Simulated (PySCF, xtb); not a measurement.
Ga(F)2(OH)(AsH3) (AsF2GaH4O), SMILES [AsH3].[OH][Ga]([F])[F] (of its parts, which are bonded in the computed structure), neutral, multiplicity 1. The values are those of a single conformer.

Harmonic wavenumbers (cm⁻¹) from GFN2-xTB (xtb) at its own minimum, in rising order: 49, 89, 102, 125, 142, 148, 169, 194, 222, 277, 431, 488, 542, 658, 896, 977, 988, 1928, 2018, 2025, 3649.

What does PBE-D3(BJ)/def2-SVP in PySCF 2.14.0 give at its own minimum? (Estimate from the structure and the level; the computed values follow.)

44, 52, 89, 135, 162, 171, 194, 258, 293, 304, 612, 686, 699, 841, 875, 974, 975, 2197, 2228, 2238, 3727. Paired by order, the mean absolute difference is 87 cm⁻¹ and the zero-point energies are 23.0 and 25.4 kcal/mol.
